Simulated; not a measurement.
Bonds to the group Y in Y-Bi(OH)2. Gas-phase values, no solvent. Each species was relaxed from one start; no search for lower structures was made at this level. In the def2 sets, heavy atoms carry core potentials. Strings in code marks are SMILES.

A: Y = trifluoromethyl (`[OH][Bi]([OH])[C](F)(F)F` (H–O–Bi–O torsion 59°, O–Bi–O–H torsion -57°))
B: Y = vinyl (`[OH][Bi]([OH])[CH]=C`)
C: Y = n-butyl (`CCC[CH2][Bi]([OH])[OH]`)
D: Y = 2,2,2-trifluoroethyl (`[OH][Bi]([OH])[CH2]C(F)(F)F`)
E: Y = allyl (`C=C[CH2][Bi]([OH])[OH]`)
F: Y = phenyl

### Question
Put the candidates in order of HOMO, lowest first, for CAM-B3LYP-D3(BJ)/def2-TZVP // PBE0-D3(BJ)/def2-SVP run with an electronic-structure code.

### Answer
A (-9.66 eV), D (-9.17 eV), F (-8.84 eV), B (-8.78 eV), C (-8.47 eV), E (-7.95 eV)
